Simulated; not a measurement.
Species: Fr II. Configuration: [Hg] 6p5.5 7s0.5 (fractional occupations, a model configuration). Method: scalar-relativistic Kohn-Sham, PBE, spin-polarised, spherical densities, point nucleus; open shells are filled with parallel spins first (spin-orbit coupling, left out, can overturn this in heavy ions); computed with a radial shooting solver on a logarithmic mesh with Libxc functionals.

Normalised radial functions P(r) = r R(r), r in bohr:

| r | 7s up | 6d up |
|---|---|---|
| 0.0009338 | 0.0171 | 0.0000 |
| 0.001296 | 0.0212 | 0.0000 |
| 0.001785 | 0.0257 | 0.0000 |
| 0.002458 | 0.0305 | 0.0000 |
| 0.003385 | 0.0350 | 0.0001 |
| 0.004662 | 0.0383 | 0.0002 |
| 0.006472 | 0.0387 | 0.0006 |
| 0.008913 | 0.0339 | 0.0013 |
| 0.01227 | 0.0215 | 0.0029 |
| 0.0169 | 0.0002 | 0.0063 |
| 0.02346 | -0.0285 | 0.0134 |
| 0.03231 | -0.0533 | 0.0262 |
| 0.0445 | -0.0568 | 0.0467 |
| 0.06128 | -0.0221 | 0.0729 |
| 0.08439 | 0.0427 | 0.0925 |
| 0.1172 | 0.0837 | 0.0794 |
| 0.1613 | 0.0319 | 0.0115 |
| 0.2222 | -0.0823 | -0.0882 |
| 0.306 | -0.1050 | -0.1329 |
| 0.4247 | 0.0464 | -0.0402 |
| 0.5849 | 0.1716 | 0.1338 |
| 0.8055 | 0.0501 | 0.2213 |
| 1.109 | -0.2043 | 0.1053 |
| 1.528 | -0.2566 | -0.1574 |
| 2.121 | 0.0215 | -0.4178 |
| 2.92 | 0.3881 | -0.5358 |
| 4.022 | 0.5475 | -0.4907 |
| 5.539 | 0.4241 | -0.3340 |
| 7.689 | 0.1884 | -0.1559 |
| 10.59 | 0.0433 | -0.0434 |
| 14.58 | 0.0041 | -0.0058 |

7s up: eigenvalue -6.939 eV, 6 radial nodes at r = 0.0169, 0.0689, 0.177, 0.392, 0.858, 2.08 bohr, <r> = 4.57 bohr, 90 % of the charge inside 6.60 bohr. 6d up (empty): eigenvalue -5.208 eV, 3 radial nodes at r = 0.168, 0.459, 1.28 bohr, <r> = 3.96 bohr, 90 % of the charge inside 6.13 bohr.

Time and hardware: the calculation behind this took 0.47 s (wall time) on one thread (processor not recorded).
